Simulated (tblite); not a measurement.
Record of a relaxation.

Species: C5H7N2Se (doublet state).
SMILES with atom numbers: `[CH2:1]=[CH:2][Se:3][C:4]1=[CH:5][NH:6][CH2:7][N:8]1` (hydrogens: H9, H10 on C1; H11 on C2; H12 on C5; H13 on N6; H14, H15 on C7)
Bond orders are those of one Lewis drawing.

Computed with GFN2-xTB (tblite), gas phase: L-BFGS steps from a force-field or distance-geometry start until the largest atomic force falls under 0.01 eV/Å. 12 of its 153 geometries are shown.

Step 0: E = -630.3973 eV, largest atomic force 5.210 eV/Å
```
atom  x, y, z in Å  |  force x, y, z in eV/Å
C1      2.859    0.226    0.648   -0.460  -0.589  -0.302
C2      2.246   -0.847    0.140    0.955   0.468   0.987
Se3     1.329   -0.769   -1.526   -0.611  -0.148   0.063
C4     -0.312   -0.296   -0.643   -1.565  -4.935   0.582
C5     -0.704    0.922   -0.364   -2.244   3.248   1.252
N6     -1.954    0.891    0.300    0.990   1.267  -0.398
C7     -2.334   -0.501    0.450    1.278   0.008  -0.557
N8     -1.246   -1.256   -0.162    1.103   1.978  -0.687
H9      3.379    0.168    1.599   -0.113   0.166  -0.244
H10     2.816    1.172    0.120    0.197  -0.152   0.227
H11     2.283   -1.793    0.689   -0.186   0.195  -0.430
H12    -0.165    1.823   -0.620   -0.420   0.060   0.220
H13    -2.494    1.723    0.643    0.916  -1.335  -0.569
H14    -2.414   -0.766    1.527   -0.131  -0.066  -0.420
H15    -3.294   -0.690   -0.075    0.292  -0.165   0.277
```

Step 14: E = -630.9449 eV, largest atomic force 0.062 eV/Å
```
atom  x, y, z in Å  |  force x, y, z in eV/Å
C1      2.860    0.222    0.653    0.013  -0.006  -0.008
C2      2.268   -0.848    0.163    0.007  -0.013   0.022
Se3     1.260   -0.850   -1.489   -0.048   0.030   0.004
C4     -0.365   -0.341   -0.626   -0.002   0.027   0.030
C5     -0.736    0.971   -0.358    0.024   0.005  -0.036
N6     -1.925    0.911    0.299    0.035   0.026  -0.007
C7     -2.288   -0.489    0.428    0.012  -0.027  -0.006
N8     -1.234   -1.224   -0.184    0.013  -0.016  -0.029
H9      3.388    0.195    1.593    0.001  -0.010  -0.003
H10     2.850    1.169    0.137   -0.002  -0.012  -0.022
H11     2.269   -1.806    0.663    0.019  -0.011   0.038
H12    -0.237    1.887   -0.594   -0.004   0.043  -0.008
H13    -2.468    1.689    0.622   -0.031  -0.002   0.006
H14    -2.399   -0.777    1.485    0.007  -0.023   0.057
H15    -3.249   -0.703   -0.066   -0.042  -0.011  -0.039
```

Step 28: E = -630.9479 eV, largest atomic force 0.034 eV/Å
```
atom  x, y, z in Å  |  force x, y, z in eV/Å
C1      2.874    0.210    0.650    0.010  -0.014  -0.010
C2      2.272   -0.863    0.179   -0.023   0.001  -0.025
Se3     1.262   -0.841   -1.477   -0.001   0.008   0.020
C4     -0.363   -0.320   -0.624    0.014   0.001   0.004
C5     -0.746    0.990   -0.357   -0.014  -0.006  -0.001
N6     -1.929    0.914    0.311   -0.002  -0.016   0.010
C7     -2.285   -0.491    0.427   -0.009   0.008   0.003
N8     -1.226   -1.213   -0.189    0.004   0.021   0.010
H9      3.411    0.198    1.586    0.003  -0.009  -0.001
H10     2.859    1.145    0.114    0.016  -0.001   0.014
H11     2.270   -1.819    0.684    0.000   0.026  -0.001
H12    -0.263    1.914   -0.596   -0.008  -0.010   0.008
H13    -2.502    1.682    0.609    0.009  -0.011  -0.026
H14    -2.394   -0.790    1.483   -0.001   0.005  -0.004
H15    -3.244   -0.706   -0.073   -0.001  -0.005  -0.001
```

Step 41: E = -630.9592 eV, largest atomic force 0.144 eV/Å
```
atom  x, y, z in Å  |  force x, y, z in eV/Å
C1      2.971    0.172    0.637    0.019  -0.031  -0.012
C2      2.272   -0.849    0.185    0.026   0.041   0.020
Se3     1.261   -0.748   -1.460   -0.009  -0.012  -0.017
C4     -0.366   -0.283   -0.585   -0.012   0.013   0.019
C5     -0.797    1.015   -0.336    0.007   0.006  -0.008
N6     -1.959    0.916    0.370   -0.088   0.113  -0.010
C7     -2.292   -0.500    0.451    0.015  -0.026  -0.020
N8     -1.198   -1.196   -0.134    0.012  -0.033  -0.018
H9      3.530    0.118    1.558   -0.015   0.002   0.008
H10     3.020    1.103    0.094    0.036  -0.021   0.018
H11     2.193   -1.798    0.699   -0.005   0.024  -0.010
H12    -0.341    1.954   -0.575    0.012   0.002  -0.020
H13    -2.648    1.651    0.415    0.037  -0.098   0.025
H14    -2.432   -0.809    1.499   -0.002   0.011  -0.008
H15    -3.221   -0.738   -0.093   -0.035   0.009   0.032
```

Step 55: E = -630.9851 eV, largest atomic force 0.219 eV/Å
```
atom  x, y, z in Å  |  force x, y, z in eV/Å
C1      3.231    0.072    0.620   -0.027  -0.171  -0.013
C2      2.304   -0.779    0.216   -0.062   0.195   0.077
Se3     1.284   -0.503   -1.390   -0.110  -0.018  -0.060
C4     -0.402   -0.199   -0.530    0.020   0.072  -0.106
C5     -0.949    1.069   -0.353    0.027  -0.020   0.055
N6     -2.133    0.909    0.304    0.001  -0.084  -0.038
C7     -2.335   -0.533    0.456    0.011   0.050  -0.023
N8     -1.185   -1.166   -0.101    0.061   0.157   0.059
H9      3.754   -0.083    1.545    0.144  -0.074   0.133
H10     3.529    0.939    0.054   -0.124  -0.025  -0.069
H11     2.009   -1.659    0.774    0.008   0.106  -0.004
H12    -0.544    2.035   -0.587   -0.006  -0.053  -0.051
H13    -2.896    1.566    0.239    0.071  -0.103   0.057
H14    -2.416   -0.789    1.526   -0.067   0.000  -0.043
H15    -3.256   -0.872   -0.045    0.051  -0.032   0.026
```

Step 69: E = -631.0976 eV, largest atomic force 0.435 eV/Å
```
atom  x, y, z in Å  |  force x, y, z in eV/Å
C1      3.594   -0.251    0.565   -0.310  -0.166  -0.039
C2      2.303   -0.532    0.407    0.409   0.145  -0.027
Se3     1.345    0.073   -1.134    0.055   0.014  -0.003
C4     -0.430    0.068   -0.466   -0.098  -0.043   0.024
C5     -1.238    1.200   -0.431    0.074   0.055   0.047
N6     -2.401    0.837    0.176   -0.121   0.089  -0.056
C7     -2.321   -0.591    0.444   -0.012  -0.041   0.005
N8     -1.033   -1.011   -0.006    0.003   0.086   0.225
H9      4.191   -0.646    1.374   -0.216   0.044   0.024
H10     4.124    0.370   -0.141   -0.055  -0.063  -0.024
H11     1.709   -1.128    1.086    0.048  -0.010  -0.049
H12    -1.001    2.201   -0.732   -0.095  -0.002  -0.004
H13    -3.273    1.340    0.117    0.141  -0.047  -0.004
H14    -2.443   -0.773    1.527    0.084  -0.039  -0.054
H15    -3.129   -1.149   -0.059    0.092  -0.021  -0.066
```

Step 83: E = -631.1838 eV, largest atomic force 0.218 eV/Å
```
atom  x, y, z in Å  |  force x, y, z in eV/Å
C1      3.633   -0.477    0.485   -0.176  -0.107  -0.072
C2      2.313   -0.395    0.424    0.027  -0.007   0.066
Se3     1.376    0.505   -0.963    0.033   0.022   0.038
C4     -0.388    0.306   -0.312   -0.019   0.043  -0.028
C5     -1.373    1.282   -0.443    0.068  -0.073  -0.033
N6     -2.500    0.773    0.129    0.046   0.035  -0.040
C7     -2.223   -0.613    0.475   -0.019   0.062   0.027
N8     -0.827   -0.798    0.259   -0.005  -0.028  -0.070
H9      4.123   -0.973    1.305    0.004  -0.027   0.015
H10     4.267   -0.090   -0.297   -0.002   0.072   0.042
H11     1.641   -0.808    1.166    0.052   0.025  -0.050
H12    -1.309    2.262   -0.868   -0.030   0.043   0.031
H13    -3.419    1.159    0.029   -0.099  -0.012  -0.031
H14    -2.514   -0.828    1.512    0.070   0.013   0.056
H15    -2.805   -1.295   -0.175    0.050  -0.062   0.046
```

Step 97: E = -631.2399 eV, largest atomic force 0.108 eV/Å
```
atom  x, y, z in Å  |  force x, y, z in eV/Å
C1      3.535   -0.639    0.447   -0.010   0.044  -0.074
C2      2.262   -0.287    0.479   -0.036  -0.055   0.086
Se3     1.429    0.872   -0.769    0.014   0.000   0.012
C4     -0.355    0.474   -0.306    0.001  -0.013  -0.003
C5     -1.446    1.304   -0.534   -0.060   0.075  -0.001
N6     -2.557    0.624   -0.122   -0.036   0.044   0.049
C7     -2.095   -0.629    0.460    0.005  -0.008   0.039
N8     -0.684   -0.664    0.271    0.047   0.026   0.016
H9      3.948   -1.278    1.207    0.043  -0.050   0.037
H10     4.207   -0.310   -0.330    0.004   0.022   0.011
H11     1.573   -0.629    1.240   -0.021  -0.001  -0.083
H12    -1.491    2.286   -0.958    0.011   0.008  -0.036
H13    -3.415    1.069    0.161    0.061  -0.032  -0.041
H14    -2.343   -0.708    1.533   -0.020   0.009  -0.037
H15    -2.572   -1.476   -0.055   -0.001  -0.068   0.025
```

Step 111: E = -631.2567 eV, largest atomic force 0.112 eV/Å
```
atom  x, y, z in Å  |  force x, y, z in eV/Å
C1      3.513   -0.662    0.427   -0.046  -0.016   0.013
C2      2.243   -0.300    0.474    0.050  -0.045  -0.090
Se3     1.449    1.003   -0.653   -0.007  -0.015   0.039
C4     -0.337    0.552   -0.247   -0.021   0.006   0.039
C5     -1.458    1.322   -0.541   -0.005  -0.006   0.012
N6     -2.539    0.604   -0.122   -0.027   0.030   0.025
C7     -2.049   -0.607    0.512    0.051  -0.070   0.004
N8     -0.634   -0.579    0.363   -0.004   0.039   0.012
H9      3.896   -1.408    1.103    0.022  -0.013   0.013
H10     4.214   -0.245   -0.277   -0.001   0.054   0.014
H11     1.507   -0.736    1.135    0.017  -0.007   0.016
H12    -1.536    2.291   -0.990    0.001  -0.012  -0.052
H13    -3.481    0.944   -0.066    0.001  -0.006   0.036
H14    -2.325   -0.668    1.581   -0.012   0.093  -0.027
H15    -2.469   -1.502    0.028   -0.017  -0.032  -0.053
```

Step 124: E = -631.2803 eV, largest atomic force 0.145 eV/Å
```
atom  x, y, z in Å  |  force x, y, z in eV/Å
C1      3.570   -0.608    0.449   -0.122   0.038  -0.069
C2      2.262   -0.420    0.388    0.045   0.031   0.010
Se3     1.437    0.994   -0.573    0.013   0.008   0.018
C4     -0.352    0.556   -0.170   -0.004   0.043  -0.030
C5     -1.460    1.316   -0.541    0.058  -0.083  -0.020
N6     -2.554    0.664   -0.052    0.009   0.030   0.030
C7     -2.091   -0.560    0.584    0.004   0.044   0.006
N8     -0.671   -0.538    0.490    0.004  -0.006   0.004
H9      3.984   -1.424    1.015    0.034  -0.019   0.014
H10     4.266    0.033   -0.070    0.001  -0.030   0.043
H11     1.522   -1.034    0.879    0.012  -0.014  -0.004
H12    -1.510    2.238   -1.083   -0.028  -0.013   0.017
H13    -3.505    0.847   -0.319    0.002  -0.038   0.005
H14    -2.410   -0.595    1.640   -0.001  -0.007  -0.029
H15    -2.493   -1.461    0.088   -0.027   0.017   0.003
```

Step 138: E = -631.2846 eV, largest atomic force 0.026 eV/Å
```
atom  x, y, z in Å  |  force x, y, z in eV/Å
C1      3.559   -0.613    0.449   -0.010  -0.005  -0.002
C2      2.253   -0.424    0.365    0.010   0.008  -0.004
Se3     1.443    1.053   -0.506   -0.004   0.003  -0.002
C4     -0.347    0.581   -0.150   -0.008   0.004   0.011
C5     -1.463    1.303   -0.564    0.006  -0.001   0.000
N6     -2.555    0.660   -0.055   -0.014   0.011   0.002
C7     -2.079   -0.542    0.612    0.006  -0.002   0.007
N8     -0.658   -0.497    0.540    0.001  -0.009  -0.011
H9      3.963   -1.474    0.955    0.001  -0.003   0.007
H10     4.271    0.074    0.020    0.000   0.001  -0.003
H11     1.506   -1.083    0.782    0.000  -0.005   0.004
H12    -1.526    2.211   -1.129   -0.009  -0.001  -0.002
H13    -3.497    0.779   -0.385    0.024  -0.010  -0.002
H14    -2.412   -0.560    1.662   -0.001   0.002  -0.001
H15    -2.462   -1.459    0.131   -0.002   0.006  -0.005
```

Step 152: E = -631.2849 eV, largest atomic force 0.006 eV/Å
```
atom  x, y, z in Å  |  force x, y, z in eV/Å
C1      3.557   -0.617    0.444   -0.002   0.003  -0.005
C2      2.252   -0.417    0.370   -0.002  -0.003   0.005
Se3     1.443    1.053   -0.512    0.001   0.000  -0.002
C4     -0.347    0.583   -0.151    0.000  -0.003   0.001
C5     -1.464    1.308   -0.557   -0.004   0.004   0.003
N6     -2.555    0.666   -0.043   -0.003   0.000  -0.004
C7     -2.076   -0.544    0.609   -0.002  -0.001  -0.003
N8     -0.655   -0.501    0.532   -0.001   0.001   0.003
H9      3.957   -1.473    0.962    0.003   0.000  -0.001
H10     4.271    0.055   -0.003   -0.003  -0.003   0.003
H11     1.503   -1.065    0.804    0.006   0.002  -0.001
H12    -1.531    2.218   -1.117    0.001   0.001   0.000
H13    -3.491    0.769   -0.393    0.004  -0.002  -0.001
H14    -2.406   -0.572    1.660    0.002   0.001  -0.001
H15    -2.463   -1.455    0.119   -0.001   0.000   0.003
```

**Question.** Summarise the path.

**Answer.** The energy falls by 20.47 kcal/mol from step 0 to step 152; nine tenths of that is first reached at step 87. It rises by more than 0.2 meV at step 57. The largest force goes from 5.210 to 0.006 eV/Å. Among the bonds C4–N8 changes most, from 1.424 to 1.318 Å; the atoms move by 1.269 Å rms after alignment.

**Question.** Follow the three bonds and two angles with the largest change from start to end.

**Answer.** 
```
step  E above end (kcal/mol)  largest force (eV/Å)  C4–N8 (Å)  C4=C5 (Å)  C5–N6 (Å)  Se3–C2–H11 (°)  C2–Se3–C4 (°)
   0                   20.47                 5.210      1.424      1.310      1.415           119.4           91.1
   7                    8.05                 0.253      1.315      1.391      1.358           114.4           93.5
  13                    7.86                 0.065      1.316      1.390      1.359           113.0           93.1
  20                    7.80                 0.033      1.316      1.390      1.360           114.1           93.4
  26                    7.78                 0.034      1.315      1.390      1.360           114.1           93.7
  33                    7.74                 0.062      1.316      1.390      1.360           114.3           94.0
  40                    7.54                 0.121      1.315      1.391      1.363           114.4           93.7
  46                    7.44                 0.081      1.314      1.390      1.366           113.9           93.9
  53                    7.17                 0.166      1.316      1.390      1.363           113.2           95.3
  59                    6.41                 0.279      1.315      1.391      1.366           114.5           98.2
  66                    4.95                 0.813      1.318      1.399      1.365           113.5          100.1
  73                    3.72                 0.188      1.316      1.391      1.361           114.2          100.5
  79                    2.71                 0.293      1.320      1.390      1.364           112.5           98.8
  86                    2.13                 0.325      1.319      1.391      1.361           111.6           99.7
  93                    1.44                 0.309      1.317      1.395      1.364           110.6           98.8
  99                    0.97                 0.162      1.317      1.392      1.367           111.7           96.7
 106                    0.81                 0.091      1.318      1.390      1.366           110.9           95.8
 112                    0.63                 0.478      1.320      1.392      1.363           110.6           95.9
 119                    0.32                 0.408      1.319      1.393      1.364           111.1           97.1
 126                    0.07                 0.141      1.319      1.392      1.365           111.0           97.3
 132                    0.02                 0.029      1.318      1.392      1.365           111.1           97.3
 139                    0.01                 0.021      1.318      1.392      1.366           110.8           97.1
 145                    0.00                 0.015      1.318      1.392      1.366           110.9           97.2
 152                    0.00                 0.006      1.318      1.392      1.366           110.8           97.1
```

What follows is the cost of the whole relaxation. On one thread of an Arm Neoverse V1, no GPU, on a shared host, this took 1.1 s.
